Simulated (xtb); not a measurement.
C₂H₆O₂, charge -1, doublet, at the geometry of the source list (a state made from the parent by changing its charge; the spin is typed, not shown lowest). Base run: GFN0-xTB in xtb.

The xtb input:
```
$ xtb mol.xyz --gfn 0 --chrg -1 --uhf 1 --json

# file mol.xyz
10

O      1.30260000    -0.68770000     0.16370000
C      0.54770000     0.48680000    -0.07300000
C     -0.89320000     0.05090000    -0.34010000
O     -1.44480000    -0.61330000     0.76470000
H      2.21430000    -0.44810000     0.34940000
H      0.57520000     1.14410000     0.80610000
H      0.93500000     1.03380000    -0.94260000
H     -1.51960000     0.92540000    -0.52550000
H     -0.90580000    -0.59780000    -1.22740000
H     -0.81140000    -1.29420000     1.02450000
```

Each row names what was changed in the base input (with any setting that the change needs).

```
change      ΔE vs base (mEh)
----------  ----------------
base                   0.000
acc = 1000             0.000
acc = 0.1              0.000
etemp = 10             0.002
```
